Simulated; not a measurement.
Consider the formal exchange of groups at the Si–H bond: `C[SiH2]O` + `OBC(F)Cl` → `C[SiH](O)BO` + `FCCl`.

Gas-phase electronic energies from the program, PBE0-D4/def2-TZVP geometries. CBS: MP2 limit from def2 TZ/QZ plus the TZ coupled-cluster correction, frozen cores. This one scheme is used for every species. DFT in def2-TZVPP. B3LYP here is the variant with VWN-RPA as its local correlation; programs differ in this. HSE06 is defined as in plane-wave codes. One conformer a species, not always the lowest.

```csv
level,ΔE (kcal/mol),difference from CCSD(T)/CBS
LDA (SPW92),10.7,0.9
PBE-D4,8.4,-1.4
revPBE-D4,8.3,-1.5
BLYP-D4,9.6,-0.2
B97M-V,9.7,-0.1
PBE0-D4,8.6,-1.2
B3LYP-D4,9.7,-0.1
r2SCANh-D4,10.2,0.4
r2SCAN0-D4,10.1,0.3
HSE06-D4,8.6,-1.2
BHLYP-D4,10.1,0.3
CAM-B3LYP-D4,10.4,0.6
ωB97X-V,9.4,-0.4
ωB97M-V,10.8,1.0
B2PLYP,10.1,0.3
PBE-QIDH,9.6,-0.2
PBE,8.4,-1.4
revPBE,7.4,-2.4
BLYP,9.4,-0.4
r2SCAN,10.3,0.5
B3LYP,9.7,-0.1
r2SCANh,10.2,0.4
r2SCAN0,10.2,0.4
HSE06,8.7,-1.1
BHLYP,10.3,0.5
CAM-B3LYP,10.5,0.7
LC-ωPBE,8.9,-0.9
RPA@PBE/def2-TZVPP,9.4,-0.4
HF/def2-SVP,11.7,1.9
MP2/def2-SVP,12.5,2.7
CCSD(T)/def2-SVP,11.6,1.8
HF/def2-TZVPP,10.0,0.2
MP2/def2-TZVPP,10.6,0.8
CCSD/def2-TZVPP,9.6,-0.2
CCSD(T)/def2-TZVPP,9.7,-0.1
HF/def2-QZVPP,10.0,0.2
MP2/def2-QZVPP,10.7,0.9
SCS-MP2/def2-QZVPP,10.3,0.5
HF/CBS(def2),10.0,0.2
MP2/CBS(def2),10.7,0.9
CCSD(T)/CBS,9.8,0
```

Largest T1 diagnostic among the species: 0.013.

At CCSD(T), def2-SVP lies +1.8 kcal/mol from the extrapolated value and def2-TZVPP −0.1 kcal/mol. Leaving LDA and LC-ωPBE aside and taking each functional with its dispersion term where it has one, the values spread over 2.5 kcal/mol, from revPBE-D4 to ωB97M-V. LDA lies +2.3 kcal/mol from PBE without D4. From BLYP to BHLYP (50 % exact exchange), in def2-TZVPP and without D4, ΔE moves by +0.9 kcal/mol.

CCSD(T)/CBS has its own doubt, a few kJ/mol and more with outer-core shells, so smaller differences from it don't rank the levels.

Wall-clock times of runs on species here (5 to 12 atoms): revPBE-D4/def2-TZVPP single point (4 runs), 0.55 to 3.1 s each; CAM-B3LYP-D4/def2-TZVPP single point (4 runs), 0.7 to 4 s each; wB97M-V/def2-TZVPP single point (4 runs), 2.4 to 14 s each; PBE0-D4/def2-TZVP vibrational analysis (4 runs), 9.5 s to 2.6 min each. They ran on 2 to 4 threads of Arm Neoverse V1 or Arm Neoverse V2 (where recorded). Some hosts were shared, so the times are rough. The program was a development build.
